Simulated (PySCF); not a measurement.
NMR parameters of Ga(OMe2)Et3

Ga(OMe2)Et3, C8H21GaO, point group C1.

Geometry:
| atom | x (Å) | y (Å) | z (Å) |
| --- | --- | --- | --- |
| Ga1 | 0.105 | -0.130 | -0.559 |
| O2 | 0.037 | -0.177 | 1.642 |
| C3 | 0.921 | -1.033 | 2.329 |
| C4 | -1.185 | 0.035 | 2.308 |
| H5 | 1.849 | -1.086 | 1.746 |
| H6 | 0.493 | -2.045 | 2.432 |
| H7 | 1.143 | -0.628 | 3.331 |
| H8 | -1.726 | -0.916 | 2.458 |
| H9 | -1.009 | 0.511 | 3.288 |
| H10 | -1.790 | 0.703 | 1.684 |
| C11 | 2.091 | -0.003 | -0.755 |
| C12 | 2.494 | 0.471 | -2.151 |
| H13 | 2.567 | -0.977 | -0.542 |
| H14 | 2.480 | 0.702 | 0.002 |
| H15 | 3.587 | 0.566 | -2.274 |
| H16 | 2.147 | -0.222 | -2.936 |
| H17 | 2.060 | 1.457 | -2.388 |
| C18 | -0.902 | 1.576 | -0.805 |
| C19 | -0.247 | 2.784 | -0.143 |
| H20 | -1.952 | 1.470 | -0.478 |
| H21 | -0.970 | 1.739 | -1.897 |
| H22 | -0.784 | 3.729 | -0.334 |
| H23 | -0.184 | 2.667 | 0.953 |
| H24 | 0.788 | 2.925 | -0.495 |
| C25 | -0.796 | -1.873 | -0.929 |
| C26 | -2.319 | -1.865 | -0.843 |
| H27 | -0.373 | -2.643 | -0.259 |
| H28 | -0.479 | -2.183 | -1.942 |
| H29 | -2.772 | -2.841 | -1.092 |
| H30 | -2.674 | -1.603 | 0.168 |
| H31 | -2.761 | -1.122 | -1.526 |

GIAO calculations in PySCF on the PBE0-D3(BJ)/def2-SVP structure: isolated species, non-relativistic, equivalent atoms averaged; basis pcSseg-1 (pcSseg-2 on Ga).

(1) Give the isotropic shieldings (ppm) with B3LYP, PBE, PBE0.

(2) And the chemical shifts, against references computed in the same way?

(3) Which part of the shielding of Ga1 depends on the functional?

Answers

(1) 
| atoms | environment | B3LYP | PBE | PBE0 |
| --- | --- | --- | --- | --- |
| Ga1 | Ga bonded to 3 C, O | 1238 | 1188 | 1272 |
| O2 | oxygen bonded to 2 C, Ga | 320.1 | 312.6 | 327.8 |
| C3/C4 | carbon bonded to O, 3 H | 117.8 | 117.5 | 123.7 |
| C12/C19/C26 | carbon bonded to C, 3 H | 166.3 | 167.3 | 172.2 |
| C11/C18/C25 | carbon bonded to C, Ga, 2 H | 174.8 | 174.7 | 181.7 |
| H5/H6/H7/H8/H9/H10 | hydrogen on a carbon bonded to O | 28.03 | 27.80 | 27.95 |
| H15/H16/H17/H22/H23/H24/H29/H30/H31 | hydrogen on a carbon bonded to C | 30.25 | 30.05 | 30.17 |
| H13/H14/H20/H21/H27/H28 | hydrogen on a carbon bonded to C, Ga | 31.10 | 30.77 | 31.03 |
| HOMO–LUMO gap (eV) | – | 6.61 | 5.07 | 7.14 |

(2) 
| atoms | nucleus, reference | B3LYP | PBE | PBE0 |
| --- | --- | --- | --- | --- |
| Ga1 | 71Ga, [Ga(H2O)6]3+ | 561 | 559 | 545 |
| O2 | 17O, H2O | 13.9 | 22.0 | 6.8 |
| C3/C4 | 13C, TMS | 61.5 | 62.6 | 60.7 |
| C12/C19/C26 | 13C, TMS | 12.9 | 12.8 | 12.2 |
| C11/C18/C25 | 13C, TMS | 4.4 | 5.3 | 2.7 |
| H5/H6/H7/H8/H9/H10 | 1H, TMS | 3.35 | 3.40 | 3.32 |
| H15/H16/H17/H22/H23/H24/H29/H30/H31 | 1H, TMS | 1.13 | 1.15 | 1.10 |
| H13/H14/H20/H21/H27/H28 | 1H, TMS | 0.28 | 0.42 | 0.24 |

(3) Diamagnetic: B3LYP 2649, PBE 2649, PBE0 2649 ppm; paramagnetic: B3LYP -1410, PBE -1461, PBE0 -1377 ppm. The diamagnetic part, set mainly by inner electrons, hardly moves; the paramagnetic part goes with low-lying magnetically allowed excitations and carries the spread.

Relativistic effects, spin–orbit coupling among them, are left out; they matter for Ga and for the light atoms bonded to it. Experimental scales use liquid or dissolved standards, which lie at an offset from isolated H2O (liquid H2O: subtract about 36 ppm).

Wall-clock times with 31 atoms in the input: B3LYP/pcSseg-1 Ga:pcSseg-2 NMR shielding, 51 s; PBE/pcSseg-1 Ga:pcSseg-2 NMR shielding, 58 s; PBE0/pcSseg-1 Ga:pcSseg-2 NMR shielding, 62 s. They ran on 2 threads of Intel Xeon 6975P-C. The times give a sense of scale, and aren't a controlled comparison. The hosts were shared, so the times are rough.
